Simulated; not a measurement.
**One arrangement of a pair**

The pair of K⁺ (SMILES [K+], atom 1) and CHF3 (SMILES FC(F)F, atoms 2–6), both closed shells, in one local arrangement (a lower one may exist), relaxed at PBE0-D4/def2-TZVP:

K1  (-0.072, 0.418, -2.631)
F2  (1.060, 0.631, 0.192)
C3  (0.017, -0.097, 0.607)
F4  (-1.088, 0.565, 0.247)
F5  (0.034, -1.237, -0.095)
H6  (0.049, -0.280, 1.680)
(Å)

Computed with an electronic-structure code (basis: def2-TZVPPD, with def2-QZVPPD for the basis limit); correlated methods freeze the cores. The outer core shell of Li, Na, Mg and K is correlated. The def2 sets are not built for correlating such inner shells, so the correlated values are less sure here. B3LYP uses VWN-RPA correlation. Extrapolation: Hartree–Fock as exp(−7.88 √X), correlation as X^−2.97. Interaction energies count from these two fragments, frozen as in the pair, with the counterpoise correction; negative means bound.

(1) What is the interaction energy by CCSD(T) at an estimated basis limit (MP2 extrapolated from triple and quadruple zeta, plus CCSD(T) − MP2 in triple zeta)? (Judge from chemistry; the value comes from the calculation.)

No T1 diagnostic of these runs exceeds 0.013.

Results:

(1) The calculation gives: -38.6 kJ/mol. Hartree–Fock alone gives -32.4 kJ/mol at the basis limit. It counts from the two fragments frozen as in the pair.

The same quantity by other methods in triple zeta, and each one's difference from that estimate:
```
   method  E_int (kJ/mol)  difference
   PBE-D4           -36.5         2.1
revPBE-D4           -32.9         5.7
  BLYP-D4           -35.3         3.3
r2SCAN-D4           -37.6         1.0
   B97M-V           -37.7         0.9
  PBE0-D4           -36.9         1.7
 B3LYP-D4           -37.0         1.6
 HSE06-D4           -36.9         1.7
  wB97X-V           -38.8        -0.1
  wB97M-V           -38.6         0.1
   B2PLYP           -35.3         3.3
       HF           -32.5         6.2
      MP2           -36.6         2.0
     CCSD           -36.0         2.6
  CCSD(T)           -36.4         2.2
```
Differences are method less estimate.

Energy to bend the free fragments (PBE0-D4 minima) into their shapes in the pair, CCSD(T)/def2-TZVPPD: CHF3 1.6 kJ/mol. This must be added to the interaction energy to get the binding energy from relaxed fragments.

Basis-set superposition shift (counterpoise-corrected less uncorrected): CCSD(T) 4.6; MP2 4.3; HF 0.4; PBE0-D4 0.8; wB97M-V 0.7 kJ/mol.

For scale, one of the runs: CCSD(T)/def2-TZVPPD, 210 basis functions, launched by `dft run in.yaml --threads 4 --pin off --events-out ev --progress --plain --max-ram 9574MiB`. The run took 83 s on 4 CPU threads of an Arm Neoverse V2 (shared host), with 3.3 GiB of host memory at its peak.
